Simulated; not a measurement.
Bi, configuration [Hg] 6p3. Method: scalar-relativistic Kohn-Sham, LDA (Slater exchange, Perdew-Wang correlation), spin-polarised, spherical densities, finite nucleus; open shells are filled with parallel spins first (spin-orbit coupling, left out, can overturn this in heavy ions); Fermi nuclear charge, rms radius 5.5211 fm; computed with a radial shooting solver on a logarithmic mesh with Libxc functionals.

Unscreened Slater integrals over Kohn-Sham orbitals (eV). They are taken over the spin-up orbitals. Empty in this configuration: 7s.

\begin{tabular}{lr}
integral & value \\ \hline
F0(6p,6p) & 8.1841 \\
F2(6p,6p) & 4.3443 \\
F0(6p,6s) & 9.3176 \\
G1(6p,6s) & 5.4666 \\
F0(6p,5d) & 10.293 \\
F2(6p,5d) & 2.9717 \\
G1(6p,5d) & 1.1234 \\
G3(6p,5d) & 0.93568 \\
F0(6p,5p) & 10.535 \\
F2(6p,5p) & 2.1930 \\
G0(6p,5p) & 0.34878 \\
G2(6p,5p) & 0.46801 \\
F0(6p,7s) & 4.4304 \\
G1(6p,7s) & 0.56077 \\
F0(6s,6s) & 11.272 \\
F0(6s,5d) & 13.448 \\
G2(6s,5d) & 2.7482 \\
F0(6s,5p) & 13.994 \\
G1(6s,5p) & 1.0295 \\
F0(6s,7s) & 4.5689 \\
G0(6s,7s) & 0.17576 \\
F0(5d,5d) & 19.820 \\
F2(5d,5d) & 10.331 \\
F4(5d,5d) & 6.8958 \\
F0(5d,5p) & 22.189 \\
F2(5d,5p) & 11.193 \\
G1(5d,5p) & 13.657 \\
G3(5d,5p) & 8.5005 \\
F0(5d,7s) & 4.7222 \\
G2(5d,7s) & 0.15800 \\
F0(5p,5p) & 25.802 \\
F2(5p,5p) & 13.903 \\
F0(5p,7s) & 4.7656 \\
G1(5p,7s) & 0.076498 \\
F0(7s,7s) & 3.5314 \\
\end{tabular}

Derived for the open shells (J is the average intra-shell exchange parameter used in DFT+U). 6p: J = F2/5 = 0.8689 eV.

Timing: the run behind this needed 0.3 s (wall time) on one thread (processor not recorded).
